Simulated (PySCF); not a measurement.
**Electronic structure of Po (polonium, neutral) at the UHF level**

Configuration: [Xe] 4f14 5d10 6s2 6p3 7s1, high-spin 5S determinant (an excited configuration). All numbers are calculated (PySCF 2.14, a scalar-relativistic core potential, in aug-cc-pVTZ-PP with ECP60MDF (6s5p4d2f, 55 functions)).

```
Total energy             : -236.575947 hartree
One-electron energy      : -409.2957 hartree
Hartree (Coulomb) energy : 189.8360 hartree
Exchange energy          : -17.1163 hartree
⟨S²⟩                     : 6.0040
⟨L²⟩                     : 0.000
Sum of ⟨r⟩               : 37.03 bohr
Sum of ⟨r²⟩              : 92.57 bohr²
```

```json
{"shell": "5s α", "electrons": "1", "mean orbital energy (eV)": "-200.78", "rms radius, mean of both spins (bohr)": "0.875"}
{"shell": "5s β", "electrons": "1", "mean orbital energy (eV)": "-200.22", "rms radius, mean of both spins (bohr)": "0.875"}
{"shell": "5p α", "electrons": "3", "mean orbital energy (eV)": "-130.96", "rms radius, mean of both spins (bohr)": "0.990"}
{"shell": "5p β", "electrons": "3", "mean orbital energy (eV)": "-130.53", "rms radius, mean of both spins (bohr)": "0.990"}
{"shell": "5d α", "electrons": "5", "mean orbital energy (eV)": "-46.311", "rms radius, mean of both spins (bohr)": "1.26"}
{"shell": "5d β", "electrons": "5", "mean orbital energy (eV)": "-45.759", "rms radius, mean of both spins (bohr)": "1.26"}
{"shell": "6s α", "electrons": "1", "mean orbital energy (eV)": "-27.988", "rms radius, mean of both spins (bohr)": "2.19"}
{"shell": "6s β", "electrons": "1", "mean orbital energy (eV)": "-21.431", "rms radius, mean of both spins (bohr)": "2.19"}
{"shell": "6p α", "electrons": "3", "mean orbital energy (eV)": "-13.039", "rms radius, mean of both spins (bohr)": "2.85"}
{"shell": "7s α", "electrons": "1", "mean orbital energy (eV)": "-3.239", "rms radius, mean of both spins (bohr)": "5.95"}
```

Energies and moments cover only the electrons outside the core potential. Spin-orbit coupling, which splits the p, d and f shells strongly at this Z, is absent. Spin-orbit coupling is strong in this species (close to jj coupling), so the high-spin LS determinant is a model state, not a physical level. The outer electron is Rydberg-like, and this basis confines it to a smaller radius and binds it less than a complete one would.
